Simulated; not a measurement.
One change: `NC=[Se]` becomes `CBNC=[Se]`.

PBE0-D4/def2-TZVP geometries, multiplicity 1. Each molecule was computed in one conformer, which needn't be the lowest.

Scalar relativity is left out up to krypton.

```tsv
property	`NC=[Se]`
HOMO–LUMO gap (PBE/def2-TZVPP) / eV	2.68
HOMO energy (PBE/def2-TZVPP) / eV	-4.80
zero-point energy (PBE0-D4/def2-TZVP) / kJ/mol	114.1
HOMO energy (PBE0/def2-TZVPP) / eV	-5.91
LUMO energy (ωB97M-V/def2-TZVPP) / eV	0.85
HOMO–LUMO gap (ωB97M-V/def2-TZVPP) / eV	8.89
```

Task: What does the change do to each property? (An estimate is asked.)

Result: The calculation gave: 
```csv
property,`CBNC=[Se]`,shift
HOMO–LUMO gap (PBE/def2-TZVPP) / eV,2.10,-0.58
HOMO energy (PBE/def2-TZVPP) / eV,-5.16,-0.36
zero-point energy (PBE0-D4/def2-TZVP) / kJ/mol,220.9,106.8
HOMO energy (PBE0/def2-TZVPP) / eV,-6.26,-0.35
LUMO energy (ωB97M-V/def2-TZVPP) / eV,-0.22,-1.07
HOMO–LUMO gap (ωB97M-V/def2-TZVPP) / eV,8.19,-0.70
```

With PBE0 the HOMO falls by 0.35 eV and the LUMO falls by 0.96 eV, so the gap narrows by about 0.61 eV. PBE moves the HOMO by -0.36 eV and ωB97M-V by -0.37 eV. The zero-point energy changes by 106.8 kJ/mol with +15 modes.

Spin–orbit coupling is left out; it splits and shifts lone-pair levels of the heavy atoms by tenths of an eV.

Positive LUMOs are unbound, so they and the gaps depend on the basis.

Wall-clock times of runs on species here (6 to 11 atoms): PBE0-D4/def2-TZVPP single point (2 runs), 2.2 to 3 s each; PBE0-D4/def2-TZVP vibrational analysis (2 runs), 59 s to 7.5 min each. They ran on 2 to 4 threads of Arm Neoverse V1 or Arm Neoverse V2 (where recorded). Some hosts were shared with other jobs. The program was a development build.
